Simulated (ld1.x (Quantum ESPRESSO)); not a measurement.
## tin (Sn) TM: all-electron and pseudo phase curves

```json
{
  "Element": "Sn (Z = 50)",
  "Generator": "ld1.x (Quantum ESPRESSO) 7.5",
  "Type": "norm-conserving Troullier–Martins (Kleinman–Bylander form)",
  "Functional": "LDA (PZ)",
  "Relativity": "scalar-relativistic",
  "Frozen core": "[Kr]",
  "Valence charge": "14",
  "Reference configuration": "4d10 5s2 5p1.75 (charge +0.25)",
  "Partial waves": "5s (bound): rc 1.90 bohr; 5p (bound): rc 2.00 bohr; 4d (bound): rc 1.10 bohr",
  "Local potential": "all-electron potential smoothed inside 1.75 bohr (lloc = -1)",
  "Core correction": "Bessel-smoothed model core inside 0.70 bohr"
}
```

The phase is arctan(r·u′/u) with u = r·R(r), unwrapped; energies in Ry, scanned from -4 to 5 Ry. A pole is an energy at which the radial function vanishes at the test radius. The pseudo phase is shifted by a multiple of π to meet the all-electron one at the reference energy, and phase errors are pseudo minus all-electron; the curves can meet again beyond the range given. Levels narrower than the energy grid can be missing from the lists of poles.

Question: For each channel, where are the poles, and over which energies does the pseudopotential scatter like the atom?

Answer:

| channel | radius (bohr) | reference energy (Ry) | poles, all-electron | poles, pseudo | unbroken range about the reference energy with phases within 0.05 rad | phase error 1 Ry above the reference energy (rad) |
| --- | --- | --- | --- | --- | --- | --- |
| s | 2.21 | -0.92 | 2.02 | -2.14, 2.04 | above -1.9 | +0.004 |
| p | 2.21 | -0.40 | 3.66 | 1.60 | below 0.3 | -0.076 |
| d | 2.21 | -2.04 | -1.81 | -1.81 | below 1.4 | +0.002 |

Note: ghost state, extra bound levels that the all-electron valence spectrum of the same l lacks: s at -29.3 eV. A true bound ghost makes a file unfit for plane-wave use.

Phases in the s channel:

```
E (Ry)  all-electron  pseudo
 -4.00         1.265   4.398
 -3.76         1.247   4.379
 -3.52         1.226   4.356
 -3.28         1.201   4.329
 -3.04         1.171   4.295
 -2.80         1.133   4.250
 -2.56         1.085   4.187
 -2.32         1.022   4.061
 -2.08         0.935   1.114
 -1.84         0.811   0.855
 -1.60         0.625   0.646
 -1.36         0.342   0.352
 -1.12        -0.049  -0.047
 -0.88        -0.468  -0.468
 -0.64        -0.798  -0.796
 -0.40        -1.020  -1.017
 -0.16        -1.167  -1.163
  0.08        -1.268  -1.264
  0.32        -1.341  -1.337
  0.56        -1.396  -1.392
  0.80        -1.439  -1.435
  1.04        -1.474  -1.470
  1.28        -1.504  -1.500
  1.52        -1.528  -1.525
  1.76        -1.550  -1.547
  2.00        -1.570  -1.567
  2.24        -1.587  -1.586
  2.48        -1.604  -1.603
  2.72        -1.619  -1.619
  2.96        -1.634  -1.635
  3.20        -1.649  -1.651
  3.44        -1.663  -1.667
  3.68        -1.678  -1.683
  3.92        -1.693  -1.700
  4.16        -1.708  -1.719
  4.40        -1.725  -1.739
  4.64        -1.743  -1.762
  4.88        -1.763  -1.789
```

The calculation behind this needed 2.2 s of wall time on one thread (processor not recorded).
